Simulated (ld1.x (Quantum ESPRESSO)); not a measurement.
**At (Z = 85): variants of one TM potential**

Base potential:

ld1.x (Quantum ESPRESSO) 7.5 input, shortened:

```
&input
   title='At', zed=85., rel=0, dft='REVPBE', iswitch=3,
   config='[Xe] 4f14 5d10 6s1 6p6'
 /
 &inputp
   pseudotype=2, tm=.true., lloc=0,
   nlcc=.false.
 /
3
6P  2  1   6.00   0.00  2.05  2.05  0.0
5D  3  2  10.00   0.00  1.75  1.75  0.0
6S  1  0   1.00   0.00  1.75  1.75  0.0
 &test
   configts(1)='5d10 6s1 6p6'
 /
```

Cutoffs, loose and tight: the cutoffs (Ry, on a coarse ladder) from which the occupation-weighted sum of valence levels, in a spherical-Bessel basis at the reference potential, stays within 10 and 1 mRy of its value at 400 Ry. They do not see the model core or the augmentation charge, which bear on the density cutoff. Test errors are all-electron minus pseudo excitation energies from the reference, over the configurations 5d10 6s2 6p5; 5d10 6s2 6p4; 5d10 6s2 6p3; 5d10 6s2 6p4.5; 5d10 6s1 6p5; 5d9 6s2 6p6; 5d10 6s2 6p1. A dash means not determined; rows that change the core or the reference have their own tests.

A true bound ghost makes a file unfit for plane-wave use even where its test errors are small: the radial tests pick states by their node count and pass the ghost by.

On the changes marked as counting shells twice: ld1.x takes every shell without a wave as core, so the model core holds the marked electrons as well and exchange and correlation see them twice. This cancels in the reference configuration, but the file is broken for other ones, and its errors say nothing about a proper core correction.

```csv
change,outcome,"cutoff, loose","cutoff, tight",bound ghosts,largest test error (meV)
base,generated,70 Ry,110 Ry,none,-262
core correction a·sin(br)/r model core inside 1.22 bohr,generated,70 Ry,110 Ry,none,-314
scalar-relativistic,generated,70 Ry,110 Ry,none,-216
type RRKJ; rho0 0.01,generated,55 Ry,80 Ry,none,-232
local potential the d channel,generated,70 Ry,110 Ry,"s, p",-251
wave 5d (bound): rc 1.75 bohr becomes 5d (bound): rc 1.88 bohr,generated,60 Ry,100 Ry,none,-248
functional LDA (PZ),generated,70 Ry,110 Ry,none,-234
"core [Kr] 4d10 4f14, valence charge 25; reference 5s2 5p6 5d10 6s2 6p3; waves now 5s (bound): rc 1.50 bohr; 5p (bound): rc 1.40 bohr; 5d (bound): rc 1.75 bohr; local potential the d channel; core correction full core density, not smoothed (it rises at the typed radius of 1.20 bohr, so ld1.x skipped the fit) (6p, 6s counted twice)","generated, misses its reference levels by 4.65 eV",90 Ry,140 Ry,none,-3866
reference 5d10 6s1.75 6p5.25,generated,70 Ry,110 Ry,none,-293
wave 6p (bound): rc 2.05 bohr becomes 6p (bound): rc 2.02 bohr,generated,70 Ry,110 Ry,none,-262
```

(1) What comes out with this change to the base: wave 6p (bound): rc 2.05 bohr becomes 6p (bound): rc 1.76 bohr?

(2) What comes out with this change to the base: wave 6s (bound): rc 1.75 bohr becomes 6s (bound): rc 1.44 bohr?

Results:

(1) outcome: generated; cutoff, loose: 70 Ry; cutoff, tight: 140 Ry; bound ghosts: p; largest test error (meV): -228.

(2) outcome: generated; cutoff, loose: 100 Ry; cutoff, tight: 160 Ry; bound ghosts: p, s (extra level of the local part); largest test error (meV): +1441.

Run times: 12 timed runs behind this needed 2.2 to 3.9 s of wall time each (median 2.5 s), on one thread (processor not recorded).
